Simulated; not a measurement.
The numbers below are computed, except where a source is named.
Sn IV, 47 electrons, occupied as [Ar] 3d10 4s2 4p5 4d10 5s1 4f1 (not the ground configuration). Level of theory: scalar-relativistic Kohn-Sham, XLYP, spin-polarised, spherical densities, point nucleus; open shells are filled with parallel spins first (spin-orbit coupling, left out, can overturn this in heavy ions) (a radial shooting solver on a logarithmic mesh with Libxc functionals).

Local quantities along the radius. ELF = 1/(1 + alpha^2) is the electron localisation function; alpha = (tau - tau_W)/tau_unif compares the Pauli kinetic energy density with that of the uniform gas (summed over spins). tau is taken from the large components.

```
   r/bohr * ELF (the largest magnitude, 0.999, reaches the edge; | marks zero)
 0.002441 |                                                      *
 0.003281 |                                                      *
 0.004412 |                                                      *
 0.005931 |                                                      *
 0.007975 |                                                      *
  0.01072 |                                                      *
  0.01441 |                                                     *
  0.01938 |                                                   *
  0.02606 |                                        *
  0.03503 |                      *
   0.0471 |                 *
  0.06332 |                             *
  0.08514 |                                        *
   0.1145 |                                   *
   0.1539 |                  *
   0.2069 |                        *
   0.2782 |                                        *
    0.374 |                                    *
   0.5028 |          *
    0.676 |                           *
   0.9089 |                                        *
    1.222 |                              *
    1.643 |             *
    2.209 |       *
     2.97 |  *
    3.993 |*
    5.368 *
    7.217 *
    9.704 *
```

On this mesh the ELF has minima near r = 0.047, 0.18, 0.50 bohr, which separate the shells, and maxima near 0.0012 (1.00), 0.085 (0.75), 0.32 (0.76), 0.91 (0.74).

Cost: the run behind this took 0.37 s of wall time on one thread (processor not recorded).
